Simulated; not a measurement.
The gradient vanishes at this geometry of CH2F (point group C2v).

```xyz
4

C     -0.0934     0.0000     0.0000
H     -0.5665     0.0000     0.9575
H     -0.5665     0.0000    -0.9575
F      1.2264     0.0000     0.0000
```
Charge 0, spin multiplicity 2.

Minimum or saddle, according to Hartree-Fock/def2-TZVP, unrestricted?

First-order saddle, 625i cm⁻¹. Modes (cm⁻¹): 625i, 1244, 1278, 1583, 3308, 3477. The lowest imaginary mode moves mainly H2, H3. Stepping along it and relaxing lowers the energy by 0.91 kcal/mol: the bonds are kept, in a shape that is pyramidal, angles summing to 351° (that point against this one: another conformation or arrangement), and the point group is then Cs (minimum). At the final point <S²> = 0.76.
